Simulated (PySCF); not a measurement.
Fill in the blanks.

Compound: (Me2Al-mu-AsH2)2, C4H16Al2As2.
Bonds: Al1–C2, Al1–C3, Al1–As4, Al1–As8, As4–Al5, Al5–C6, Al5–C7, Al5–As8. Hydrogens: H9, H10, H11 on C2; H12, H13, H14 on C3; H15, H16 on As4; H17, H18, H19 on C6; H20, H21, H22 on C7; H23, H24 on As8.

```csv
property,level,value
"rotational constants A, B, C",PBE0-D3(BJ)/def2-SVP,"0.754, 0.562, 0.438 GHz"
dipole moment,B3LYP/def2-SVPD,?
HOMO energy,B3LYP/def2-SVPD,-6.67 eV
LUMO energy,B3LYP/def2-SVPD,-1.10 eV
lowest singlet excitation,TDDFT B3LYP/def2-SVPD,"4.66 eV (266 nm, f = 0.000)"
lowest triplet excitation (Tamm–Dancoff),TDA B3LYP/def2-SVPD,?
static isotropic polarisability,B3LYP/def2-SVPD,176.6 au
electronic spatial extent ⟨r²⟩ about the centre of nuclear charge,B3LYP/def2-SVPD,2909 bohr²
13C chemical shifts (computed TMS as zero) by class,GIAO B3LYP/pcSseg-1 (pcSseg-2 on Al),-8.2 (C2/C3/C6/C7) ppm
1H chemical shifts (computed TMS as zero) by class,GIAO B3LYP/pcSseg-1 (pcSseg-2 on Al),"2.64 (H15/H16/H23/H24), -0.32 (H9/H10/H11/H12/H13/H14/H17/H18/H19/H20/H21/H22) ppm"
"isotropic shieldings of nuclei other than C and H, by class",GIAO B3LYP/pcSseg-1 (pcSseg-2 on Al),?
core binding energies,"ΔSCF SCAN, pcX-2 on the ionised atom, pcseg-1 elsewhere, spin-free X2C","C1s 289.2 (C2/C3/C6/C7), Al1s 1565.4 (Al1/Al5) eV"
```

Gas-phase values; electronic properties from PySCF, density fitting. The structure is a single PBE0-D3(BJ)/def2-SVP conformer in the gas phase; no vibrational or solvent corrections. The calculation (core ionisation apart) is non-relativistic and has no spin–orbit coupling, an omission that weighs most on arsenic. Atoms bound to As lack the heavy atom's spin–orbit term in their shielding, so their NMR values are less reliable.

**Question.** What is the lowest triplet excitation (Tamm–Dancoff)?

**Answer.** 4.38 eV.

**Question.** What are the isotropic shieldings of nuclei other than C and H, by class?

**Answer.** 374 (Al1/Al5), 1772 (As4/As8) ppm.

**Question.** Give the dipole moment.

**Answer.** 0.01 D.

The vertical singlet–triplet gap S1 − T1 is 0.28 eV (TDDFT singlet less Tamm–Dancoff triplet; S1: HOMO→LUMO, weight 0.99; T1: HOMO→LUMO, weight 0.97). The 15 singlets span 4.66 to 6.47 eV, and their oscillator strengths add up to 0.61. The largest Löwdin shares of the LUMO are 0.25 on As8, 0.25 on As4, 0.07 on Al1 and 0.07 on Al5.

Time and hardware: 4 timed runs behind this (inputs of 24 atoms) took 22 s to 4.3 min of wall time each, on 2 threads of AMD EPYC 9R45. For example: B3LYP/pcSseg-1 Al:pcSseg-2 NMR shielding, 30 s; TDDFT B3LYP/def2-SVPD, 57 s; PBE0-D3(BJ)/def2-SVP geometry optimisation, 4.3 min. Each time covers all that its run computed. The hosts were shared with other jobs, which can slow a run.
